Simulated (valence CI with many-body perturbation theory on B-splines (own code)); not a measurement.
## E1 line list for Bh XCV

Calculated by valence CI with perturbative core correlation (CI+MBPT): three valence electrons over a frozen Dirac-Fock core [Ne], a basis of 11 s, 11 p, 9 d, 7 f, 5 g, 2 h, 1 i functions for each j, with the one-electron correlation potential Σ1 (screened to all orders), the two-electron term Σ2, the three-electron term Σ3, Breit, model QED; selected single and double excitations, second order for the rest (own B-spline code, finite nucleus).

No measured spectrum was set against this ion. As an estimate, large intervals hold to a few tenths of a per cent, small ones and those within an open d or f shell to about a per cent.

Lines 101 to 150 of 245 in falling wavelength, among levels below 467.34 Ry, chosen from the strongest by gf and those to the six lowest levels. Wavelengths and rates use the calculated energies. Electric multipoles are in the length gauge, E1 and E2 with the static RPA response of the core. Weak lines are less certain than strong ones. Lines between different terms over intervals too small for the method are left out, as are lines whose strength nearly cancels. The highest levels of a list are the least certain.

Levels are named by their leading jj configuration (3d3/2^4 stands for four electrons in 3d with j = 3/2), which in mixed levels can hold well under half, so a name can repeat and another be missing. Letters in brackets count levels of one name in rising energy.

```
λ vac (nm)                          Upper                       Lower   A (s⁻¹)  log gf  Branch %
    0.4727     (3s 3p3/2 3d3/2) J=5/2 [a]  (3s 3p1/2 3p3/2) J=3/2 [b]  1.51e+13   -0.52      49.2
    0.4726      (3p1/2 3p3/2 3d5/2) J=7/2      (3s 3p1/2 3d5/2) J=7/2  6.75e+12   -0.74      11.7
    0.4721  (3p1/2 3p3/2 3d5/2) J=5/2 [a]  (3s 3p1/2 3d5/2) J=5/2 [b]  1.77e+13   -0.45      63.4
    0.4719     (3s 3p3/2 3d5/2) J=3/2 [a]          (3s^2 3d5/2) J=5/2  9.26e+12   -0.91      73.3
    0.4717          (3p1/2 3d3/2^2) J=5/2       (3p1/2^2 3d3/2) J=3/2  1.98e+13   -0.40      98.5
    0.4717      (3p1/2 3p3/2 3d5/2) J=9/2      (3s 3p1/2 3d5/2) J=7/2  2.08e+13   -0.16      97.8
    0.4713  (3p1/2 3p3/2 3d3/2) J=5/2 [a]      (3s 3p1/2 3d3/2) J=5/2  9.91e+12   -0.70      25.9
    0.4707     (3s 3p3/2 3d3/2) J=3/2 [a]      (3s 3p1/2 3p3/2) J=1/2  6.24e+12   -1.08       4.3
    0.4693          (3p1/2 3p3/2^2) J=3/2  (3s 3p1/2 3p3/2) J=3/2 [b]  7.25e+12   -1.02      10.4
    0.4692     (3s 3p3/2 3d3/2) J=3/2 [b]          (3s^2 3d3/2) J=3/2  2.94e+13   -0.41      15.1
    0.4691  (3p1/2 3p3/2 3d5/2) J=5/2 [a]      (3s 3p1/2 3d5/2) J=7/2  4.85e+12   -1.02      17.4
    0.4688     (3s 3p3/2 3d3/2) J=5/2 [a]      (3s 3p1/2 3p3/2) J=5/2  1.85e+12   -1.44       6.0
    0.4686  (3p1/2 3p3/2 3d5/2) J=5/2 [b]      (3s 3p1/2 3d5/2) J=3/2  1.62e+13   -0.50      25.7
    0.4684  (3p1/2 3p3/2 3d3/2) J=3/2 [a]      (3s 3p1/2 3d3/2) J=5/2  2.04e+13   -0.57      30.0
    0.4680      (3p1/2 3p3/2 3d5/2) J=7/2  (3s 3p1/2 3d5/2) J=5/2 [a]  4.63e+13    0.09      80.2
    0.4679  (3p1/2 3p3/2 3d5/2) J=5/2 [b]  (3s 3p1/2 3d5/2) J=5/2 [b]  9.48e+12   -0.73      15.1
    0.4679     (3s 3p1/2 3p3/2) J=3/2 [b]          (3s^2 3p1/2) J=1/2  1.14e+13   -0.83      99.3
    0.4675     (3s 3p3/2 3d5/2) J=7/2 [b]          (3s^2 3d5/2) J=5/2  1.05e+14    0.44      98.3
    0.4673  (3p1/2 3p3/2 3d3/2) J=1/2 [b]      (3s 3p1/2 3d3/2) J=1/2  1.36e+13   -1.05      16.9
    0.4667          (3p1/2^2 3p3/2) J=3/2          (3s 3p1/2^2) J=1/2  6.04e+12   -1.10      95.8
    0.4667     (3s 3p3/2 3d3/2) J=1/2 [a]  (3s 3p1/2 3p3/2) J=3/2 [b]  3.35e+11   -2.66       0.5
    0.4665      (3p1/2 3p3/2 3d5/2) J=1/2      (3s 3p1/2 3d5/2) J=3/2  1.03e+13   -1.17      74.0
    0.4662     (3s 3p3/2 3d3/2) J=5/2 [c]          (3s^2 3d3/2) J=3/2  1.91e+14    0.57      81.1
    0.4660      (3p1/2 3p3/2 3d3/2) J=7/2      (3s 3p1/2 3d3/2) J=5/2  7.81e+13    0.31      99.4
    0.4659     (3s 3p3/2 3d3/2) J=3/2 [a]  (3s 3p1/2 3p3/2) J=3/2 [b]  9.94e+12   -0.89       6.9
    0.4655          (3p1/2 3p3/2^2) J=3/2      (3s 3p1/2 3p3/2) J=5/2  2.03e+13   -0.58      29.0
    0.4654  (3p1/2 3p3/2 3d3/2) J=5/2 [a]  (3s 3p1/2 3d3/2) J=3/2 [a]  2.77e+13   -0.27      72.4
    0.4649  (3p1/2 3p3/2 3d5/2) J=5/2 [b]      (3s 3p1/2 3d5/2) J=7/2  1.75e+13   -0.47      27.8
    0.4649  (3p1/2 3p3/2 3d5/2) J=3/2 [a]  (3s 3p1/2 3d5/2) J=5/2 [a]  1.27e+13   -0.78      27.0
    0.4647  (3p1/2 3p3/2 3d5/2) J=3/2 [b]      (3s 3p1/2 3d5/2) J=3/2  5.44e+12   -1.15      11.2
    0.4640  (3p1/2 3p3/2 3d5/2) J=3/2 [b]  (3s 3p1/2 3d5/2) J=5/2 [b]  3.58e+13   -0.34      74.0
    0.4640          (3p1/2 3p3/2^2) J=1/2  (3s 3p1/2 3p3/2) J=3/2 [b]  8.61e+13   -0.26      95.9
    0.4635     (3s 3p3/2 3d3/2) J=1/2 [b]          (3s^2 3d3/2) J=3/2  1.42e+14   -0.04      56.7
    0.4634     (3s 3p3/2 3d3/2) J=5/2 [a]  (3s 3p1/2 3p3/2) J=3/2 [a]  1.26e+13   -0.61      41.1
    0.4632             (3s 3d3/2^2) J=5/2  (3s 3p1/2 3d3/2) J=3/2 [b]  1.62e+14    0.49      71.2
    0.4632             (3s 3p3/2^2) J=1/2          (3s^2 3p3/2) J=3/2  8.37e+13   -0.27      99.7
    0.4631         (3s 3p1/2 3p3/2) J=1/2          (3s^2 3p1/2) J=1/2  1.14e+14   -0.13      99.9
    0.4631     (3s 3p3/2 3d3/2) J=5/2 [b]  (3s 3p1/2 3p3/2) J=3/2 [b]  2.85e+13   -0.26      21.4
    0.4631     (3s 3d3/2 3d5/2) J=5/2 [a]      (3s 3p1/2 3d5/2) J=7/2  6.21e+12   -0.92       7.7
    0.4627     (3s 3d3/2 3d5/2) J=7/2 [a]  (3s 3p1/2 3d5/2) J=5/2 [a]  3.38e+13   -0.06      89.7
    0.4627  (3p1/2 3p3/2 3d3/2) J=3/2 [b]      (3s 3p1/2 3d3/2) J=1/2  9.05e+13    0.06      47.5
    0.4627  (3p1/2 3p3/2 3d3/2) J=3/2 [a]  (3s 3p1/2 3d3/2) J=3/2 [a]  4.06e+13   -0.28      59.5
    0.4624     (3s 3p3/2 3d5/2) J=3/2 [b]          (3s^2 3d5/2) J=5/2  1.05e+14    0.13      97.4
    0.4621     (3s 3p3/2 3d3/2) J=3/2 [a]      (3s 3p1/2 3p3/2) J=5/2  8.96e+11   -1.94       0.6
    0.4621             (3s 3d3/2^2) J=3/2       (3p1/2^2 3p3/2) J=3/2  3.35e+13   -0.37      27.2
    0.4619     (3s 3p3/2 3d5/2) J=5/2 [b]          (3s^2 3d5/2) J=5/2  9.81e+13    0.27      95.4
    0.4616  (3p1/2 3p3/2 3d3/2) J=1/2 [a]  (3s 3p1/2 3d3/2) J=3/2 [a]  7.83e+13   -0.30      91.0
    0.4612             (3s 3p3/2^2) J=3/2          (3s^2 3p3/2) J=3/2  1.70e+14    0.34      99.8
    0.4610         (3s 3p3/2 3d3/2) J=7/2      (3s 3p1/2 3p3/2) J=5/2  6.30e+13    0.21      99.5
    0.4609  (3p1/2 3p3/2 3d3/2) J=5/2 [b]       (3p1/2^2 3p3/2) J=3/2  2.80e+13   -0.27      25.7
```

(1) How does gf follow from A for the line at 0.4673 nm?

Answers

(1) gf = 1.4992 × (2J+1)_upper × A / σ², with σ = 21398045 cm⁻¹ and 2J+1 = 2: gf = 0.0889.

Cost: the run behind this took 71 s of wall time on one thread of AMD EPYC 9R45 (Zen 5). The host was shared with other jobs.
